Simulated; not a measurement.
Ru2.75+, 41.25 electrons, occupied as [Kr] 4d(up 3.25, down 2) (fractional occupations, a model configuration). Method: scalar-relativistic Kohn-Sham, r2SCAN, spin-polarised, spherical densities, finite nucleus; meta-GGA in the generalised Kohn-Sham scheme; Fermi nuclear charge, rms radius 4.4809 fm; computed with a radial shooting solver on a logarithmic mesh with Libxc functionals.

Normalised radial functions P(r) = r R(r), r in bohr:

r         4p down
0.001487   0.0012
0.001703   0.0015
0.001952   0.0019
0.002218   0.0024
0.002541   0.0031
0.002888   0.0039
0.003309   0.0050
0.003791   0.0064
0.004309   0.0080
0.004936   0.0102
0.005656   0.0130
0.006428   0.0163
0.007364   0.0206
0.008437   0.0261
0.009589   0.0326
0.01099    0.0410
0.01249    0.0507
0.01431    0.0633
0.01639    0.0785
0.01863    0.0957
0.02134    0.1172
0.02445    0.1423
0.02779    0.1691
0.03184    0.2008
0.03648    0.2352
0.04146    0.2687
0.0475     0.3037
0.05398    0.3335
0.06185    0.3580
0.07085    0.3706
0.08053    0.3666
0.09226    0.3401
0.1057     0.2859
0.1201     0.2068
0.1376     0.0933
0.1564    -0.0371
0.1792    -0.1907
0.2053    -0.3436
0.2334    -0.4671
0.2674    -0.5537
0.3063    -0.5718
0.3482    -0.5116
0.3989    -0.3611
0.457     -0.1313
0.5194     0.1350
0.595      0.4377
0.6763     0.7041
0.7748     0.9263
0.8877     1.0560
1.009      1.0810
1.156      1.0117
1.324      0.8682
1.505      0.6960
1.724      0.5065
1.976      0.3366
2.245      0.2095
2.572      0.1139
2.924      0.0575
3.35       0.0244
3.838      0.0089
4.362      0.0029
4.997      0.0007

4p down: eigenvalue -77.713 eV, 2 radial nodes at r = 0.151, 0.488 bohr, <r> = 1.11 bohr, 90 % of the charge inside 1.64 bohr.

The run behind this took 0.29 s (wall time) on one thread (processor not recorded).
